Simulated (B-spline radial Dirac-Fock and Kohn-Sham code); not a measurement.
Method: multi-electron Dirac-Fock with separately optimised hole states, Breit and Lamb-shift corrections added in first order. Computed with a radial B-spline solver. Free neutral atoms.

Question: Order these X-ray lines by photon energy, lowest first.
A. Ba Lα1
B. Ce Lη
C. Am Mζ1
D. Lr Mζ2
E. Sn Lℓ
F. Cd Lβ6

Answer: C (2723.1 eV), E (3042.2 eV), D (3205.6 eV), F (3422.2 eV), A (4466.7 eV), B (4724.0 eV).
